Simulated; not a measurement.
Start from `C[SiH](N)Br` and change one atom or group to get `C[SiH](N)[GaH2]`.

PBE0-D4/def2-TZVP geometries, multiplicity 1. Each molecule was computed in one conformer, which needn't be the lowest.

Scalar relativity is left out up to krypton.

```
                                        property  `C[SiH](N)Br`
  size of the dipole moment (PBE/def2-TZVPP) / D           2.18
             HOMO energy (B3LYP/def2-TZVPP) / eV          -7.45
             HOMO–LUMO gap (PBE/def2-TZVPP) / eV           6.18
             LUMO energy (B3LYP/def2-TZVPP) / eV           0.36
               HOMO energy (PBE/def2-TZVPP) / eV          -6.34
size of the dipole moment (B3LYP/def2-TZVPP) / D           2.17
```

Q: What does the change do to each property? (Estimate.)

A: the program gave:
| property | `C[SiH](N)[GaH2]` | shift |
| --- | --- | --- |
| size of the dipole moment (PBE/def2-TZVPP) / D | 1.44 | -0.74 |
| HOMO energy (B3LYP/def2-TZVPP) / eV | -6.74 | 0.71 |
| HOMO–LUMO gap (PBE/def2-TZVPP) / eV | 3.05 | -3.13 |
| LUMO energy (B3LYP/def2-TZVPP) / eV | -2.13 | -2.49 |
| HOMO energy (PBE/def2-TZVPP) / eV | -5.71 | 0.63 |
| size of the dipole moment (B3LYP/def2-TZVPP) / D | 1.42 | -0.75 |

With PBE0 the HOMO rises by 0.80 eV and the LUMO falls by 2.54 eV, so the gap narrows by about 3.34 eV. PBE moves the HOMO by 0.63 eV and ωB97M-V by 0.98 eV. The zero-point energy changes by 30.2 kJ/mol with +6 modes. Dipoles are sizes alone; their direction can turn.

B3LYP here is the variant with VWN-RPA as its local correlation; programs differ in this.

Spin–orbit coupling is left out; it splits and shifts lone-pair levels of the heavy atoms by tenths of an eV.

Positive LUMOs are unbound, so they and the gaps depend on the basis.

Wall-clock times of runs on species here (10 to 12 atoms): PBE0-D4/def2-TZVPP single point (2 runs), 2.4 to 4.2 s each; B97M-V/def2-TZVPP single point (2 runs), 7 to 11 s each; wB97M-V/def2-TZVPP single point (2 runs), 9 to 16 s each; PBE0-D4/def2-TZVP relaxation (2 runs), 20 to 64 s each; PBE0-D4/def2-TZVP vibrational analysis (2 runs), 1.8 to 2.8 min each. They ran on 4 threads of Arm Neoverse V1 or Arm Neoverse V2. The hosts were shared with other jobs. The program was a development build.
